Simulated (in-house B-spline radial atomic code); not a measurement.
# BLYP excitations of the seaborgium ion Sg⁶⁺

Method: BLYP. Computed with an all-electron radial atomic-structure program (B-spline basis): linear response of the closed shell [Rn] 5f14 with the functional's adiabatic kernel; scalar-relativistic (spin-free one-electron X2C), finite nucleus, no spin-orbit coupling, no double excitations, S, P, D and F terms only; shells from n = 4 respond. Only terms of natural parity with L up to 3 were computed.

Spin-orbit coupling is strong here, so these LS terms don't match observed levels.

Command:
```bash
python run_td.py task.json out
```
Settings (radii: box in bohr, nucleus in fm):
```
Z                        106
electrons                100
configuration            [Rn] 5f14
hamiltonian              x2c
method                   b88,lyp
box_radius               14.35
rms_radius               5.96664
intervals                69
```

Time taken, with all properties: 5.6 s on 1 thread of Intel(R) Xeon(R) Platinum 8259CL CPU @ 2.50GHz (Skylake/Cascade Lake), on a shared host.

The lowest states, in the order of their Tamm-Dancoff energies; the method's threshold (minus the highest occupied level) is 98.23 eV. Labels give the largest channel, * marks a mixed state, and oscillator strengths are full-response dipole values. Semilocal kernels can invert the small singlet-triplet splittings of Rydberg terms. Energies in eV:

```json
{"state": "5f → 6d 3P", "full response": "33.04", "Tamm-Dancoff": "33.08", "oscillator strength": "-"}
{"state": "5f → 6d 3F", "full response": "33.45", "Tamm-Dancoff": "33.47", "oscillator strength": "-"}
{"state": "5f → 6d 1F", "full response": "34.18", "Tamm-Dancoff": "34.19", "oscillator strength": "-"}
{"state": "5f → 6d 1P", "full response": "35.63", "Tamm-Dancoff": "35.84", "oscillator strength": "0.236"}
{"state": "5f → 7s 3F", "full response": "37.47", "Tamm-Dancoff": "37.47", "oscillator strength": "-"}
{"state": "5f → 7s 1F", "full response": "?", "Tamm-Dancoff": "?", "oscillator strength": "-"}
{"state": "6p → 6d 3P", "full response": "42.18", "Tamm-Dancoff": "42.23", "oscillator strength": "-"}
{"state": "6p → 6d 3F", "full response": "42.53", "Tamm-Dancoff": "42.57", "oscillator strength": "-"}
{"state": "6p → 6d 1F", "full response": "44.49", "Tamm-Dancoff": "44.54", "oscillator strength": "-"}
{"state": "6p → 7s 3P", "full response": "47.10", "Tamm-Dancoff": "47.10", "oscillator strength": "-"}
{"state": "6p → 7s 1P*", "full response": "47.34", "Tamm-Dancoff": "47.48", "oscillator strength": "0.00581"}
{"state": "5f → 7p 3D", "full response": "51.00", "Tamm-Dancoff": "51.01", "oscillator strength": "-"}
{"state": "5f → 7p 1D", "full response": "51.43", "Tamm-Dancoff": "51.45", "oscillator strength": "-"}
{"state": "6p → 6d 1P*", "full response": "50.65", "Tamm-Dancoff": "51.84", "oscillator strength": "6.14"}
{"state": "6p → 7p 3S", "full response": "60.43", "Tamm-Dancoff": "60.44", "oscillator strength": "-"}
{"state": "6p → 7p 3D", "full response": "60.71", "Tamm-Dancoff": "60.71", "oscillator strength": "-"}
{"state": "6p → 7p 1D", "full response": "61.18", "Tamm-Dancoff": "61.20", "oscillator strength": "-"}
{"state": "6p → 7p 1S*", "full response": "62.17", "Tamm-Dancoff": "62.20", "oscillator strength": "-"}
{"state": "5f → 6f 3S", "full response": "62.85", "Tamm-Dancoff": "62.86", "oscillator strength": "-"}
{"state": "5f → 6f 3D", "full response": "63.16", "Tamm-Dancoff": "63.16", "oscillator strength": "-"}
{"state": "5f → 6f 1D", "full response": "?", "Tamm-Dancoff": "?", "oscillator strength": "-"}
{"state": "5f → 7d 3P", "full response": "65.20", "Tamm-Dancoff": "65.20", "oscillator strength": "-"}
```

(1) Where does 5f → 6f 1D lie?

(2) Where does 5f → 7s 1F lie?

(3) How large is the singlet-triplet splitting of 5f → 6d (F terms) in Tamm-Dancoff?

(4) What polarisabilities and dispersion coefficient does the method give?

## Answers

(1) At 63.59 eV in full response, 63.61 eV in Tamm-Dancoff.

(2) At 37.71 eV in full response, 37.71 eV in Tamm-Dancoff.

(3) 0.725 eV, from the unrounded values.

(4) Dipole 2.953 bohr³, quadrupole 3.85 bohr⁵, C6 16.39 hartree·bohr⁶ for two such species.
